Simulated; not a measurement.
Input:

Input:
```yaml
crystal:
  periodic: [false, false, false]
  atoms:
    - {symbol: C, position_ang: [2.53473254, 0.00161516, -0.24777966]}
    - {symbol: C, position_ang: [1.20361177, 0.73198683, -0.37363065]}
    - {symbol: C, position_ang: [0.01149827, -0.22597742, -0.06440536]}
    - {symbol: C, position_ang: [-1.31525223, 0.57145524, -0.26006987]}
    - {symbol: C, position_ang: [-2.52643592, -0.32094191, -0.01960131]}
    - {symbol: O, position_ang: [0.10226073, -0.80545094, 1.12962024]}
    - {symbol: H, position_ang: [2.63871165, -0.75209721, -1.03685475]}
    - {symbol: H, position_ang: [2.54015230, -0.51894187, 0.71221627]}
    - {symbol: H, position_ang: [3.39920051, 0.67314703, -0.30795484]}
    - {symbol: H, position_ang: [1.09929989, 1.17879612, -1.37465440]}
    - {symbol: H, position_ang: [1.16403395, 1.54680956, 0.36157663]}
    - {symbol: H, position_ang: [0.01869773, -0.96055603, -0.94312967]}
    - {symbol: H, position_ang: [-1.31349412, 1.38891239, 0.47327381]}
    - {symbol: H, position_ang: [-1.35852477, 1.02215468, -1.26384553]}
    - {symbol: H, position_ang: [-2.37980312, -0.83249918, 0.93402816]}
    - {symbol: H, position_ang: [-3.47090137, 0.23530349, 0.00177769]}
    - {symbol: H, position_ang: [-2.60438504, -1.08624888, -0.80047433]}
basis:
  gaussian:
    orbitals: cc-pVDZ
total_charge: -1
magnetization: {spin_polarized: false}
correlation: {method: ccsd_t, electrons: outside_noble_gas}
```

Question: What final total energy does it print?

Answer: -271.59593 Eh (CCSD(T)/cc-pVDZ). The basis has 139 functions.

It need not be the lowest isomer of its formula. Whether it binds its extra electron was not tested at this geometry.
